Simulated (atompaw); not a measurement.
# Cutoff test, einsteinium (Es), PAW (atompaw)

```json
{
 "Element": "einsteinium",
 "Generator": "atompaw 4.2.0.5",
 "Type": "PAW",
 "Functional": "LDA (PW92)",
 "Relativity": "scalar-relativistic",
 "Frozen core": "[Rn] 5f10",
 "Valence charge": "3",
 "Reference configuration": "6d1.5 7s1.5 7p0",
 "Partial waves": "7s (bound): rc 2.80 bohr; 7s channel at 1.7 Ry: rc 2.80 bohr; 7p (bound, empty): rc 3.00 bohr; 7p channel at 1.6 Ry: rc 3.00 bohr; 6d (bound): rc 3.00 bohr; 6d channel at 0.8 Ry: rc 3.00 bohr",
 "Local potential": "bessel scheme, radius 2.00 bohr",
 "Core correction": "smooth core density matched at 2.20 bohr",
 "Augmentation charge": "besselshape compensation charge, radius 2.50 bohr; PAW radius 3.00 bohr; waves and projectors: custom polynom2 7 10 vanderbiltortho"
}
```

The pseudo-atom Hamiltonian at the reference potential is diagonalised in spherical Bessel functions j_l(qr) that vanish at 20 bohr, with q² up to the cutoff. All-electron valence levels (Ry): 7s -0.3579, 7p -0.0856, 6d -0.1276.

Task: How do the lowest levels (Ry) of each channel move with the cutoff, and are there ghosts?

Result:

| cutoff (Ry) | s #1 | s #2 | p #1 | p #2 | p #3 | d #1 | d #2 | f #1 | f #2 | Σ f·Δε (mRy) |
| --- | --- | --- | --- | --- | --- | --- | --- | --- | --- | --- |
| 8 | -0.3574 | -0.0067 | -0.8118 | -0.0849 | 0.0477 | -0.1155 | 0.0527 | 0.0953 | 0.2072 | 18.9 |
| 10 | -0.3577 | -0.0067 | -0.8717 | -0.0853 | 0.0475 | -0.1225 | 0.0520 | 0.0953 | 0.2072 | 8.0 |
| 12 | -0.3578 | -0.0067 | -0.8894 | -0.0854 | 0.0475 | -0.1254 | 0.0518 | 0.0953 | 0.2071 | 3.5 |
| 15 | -0.3578 | -0.0067 | -0.8926 | -0.0854 | 0.0474 | -0.1257 | 0.0517 | 0.0953 | 0.2071 | 3.0 |
| 18 | -0.3579 | -0.0067 | -0.8926 | -0.0854 | 0.0474 | -0.1264 | 0.0517 | 0.0953 | 0.2071 | 1.9 |
| 21 | -0.3579 | -0.0067 | -0.8926 | -0.0855 | 0.0474 | -0.1270 | 0.0516 | 0.0953 | 0.2071 | 0.9 |
| 25 | -0.3579 | -0.0067 | -0.8927 | -0.0855 | 0.0474 | -0.1272 | 0.0516 | 0.0953 | 0.2071 | 0.7 |
| 30 | -0.3579 | -0.0067 | -0.8928 | -0.0855 | 0.0474 | -0.1273 | 0.0516 | 0.0953 | 0.2071 | 0.5 |
| 400 | -0.3579 | -0.0067 | -0.8929 | -0.0855 | 0.0474 | -0.1276 | 0.0516 | 0.0953 | 0.2071 | 0.0 |

Result: ghost state, extra bound levels that the all-electron valence spectrum of the same l lacks: p at -12.1 eV (a true bound ghost makes a file unfit for plane-wave use); 10 mRy is reached at 10 Ry and 1 mRy at 21 Ry.

The atompaw run behind this needed 14 s on one thread (processor not recorded).
